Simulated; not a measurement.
Reactions of C₂H₂ClFSn, SMILES `C#[C][SnH]([F])[Cl]`.

Isolated molecules relaxed with PBE0-D4/def2-TZVP; ΔE leaves out vibrations. CBS: MP2 limit from def2 TZ/QZ plus the TZ coupled-cluster correction, frozen cores. This one scheme is used for every species. DFT in def2-TZVPP. Elements past krypton have def2 core potentials. For Ge, Sn outer-core shells are correlated without core-valence functions, which leaves a few kJ/mol of doubt a bond. Scalar relativity is left out up to krypton. Each species was taken in one conformer, which may not be the lowest.

```tsv
reaction	ωB97M-V (kcal/mol)	CCSD(T)/CBS(def2) (kcal/mol)
`C#[C][SnH]([F])[Cl]` + CH₄ → `C#[C][SnH]([CH3])[F]` + HCl	24.1	23.3
`C#[C][SnH]([F])[Cl]` + `B[SiH](C)CO` → `O[CH2][SnH]([F])[Cl]` + `B[SiH](C)C#C`	-5.8	-6.0
`C#[C][SnH]([F])[Cl]` + HCl → `C#[C][SnH]([Cl])[Cl]` + H–F	-7.5	-8.7
`C#[C][SnH]([F])[Cl]` + CH₄ → `C#[C][SnH]([CH3])[Cl]` + H–F	16.3	14.2
`C#[C][SnH]([F])[Cl]` + `CCNC` → `CC[N](C)[SnH]([F])[Cl]` + `C#C`	1.4	-0.3
`C#[C][SnH]([F])[Cl]` + H₂ → `C#[C][SnH2][F]` + HCl	16.3	17.5
`C#[C][SnH]([F])[Cl]` + `C#[C][GeH]([CH3])[CH3]` → `C#[C][SnH]([CH3])[Cl]` + `C#[C][GeH]([CH3])[F]`	-3.9	-3.7
`C#[C][SnH]([F])[Cl]` + SiH₄ → `[F][SnH]([SiH3])[Cl]` + `C#C`	-4.8	-4.4
```

Largest T1 diagnostic: 0.014, for `C#[C][SnH2][F]`.

Wall times of runs on species here: PBE0-D4/def2-TZVP vibrational analysis (16 runs), 0.15 s to 3.2 min each. They ran on 2 to 4 threads of various AMD EPYC, Arm Neoverse and Intel Xeon processors (where recorded), plus one NVIDIA H100 GPU for one of the runs. Some shared hosts and GPUs; development build.
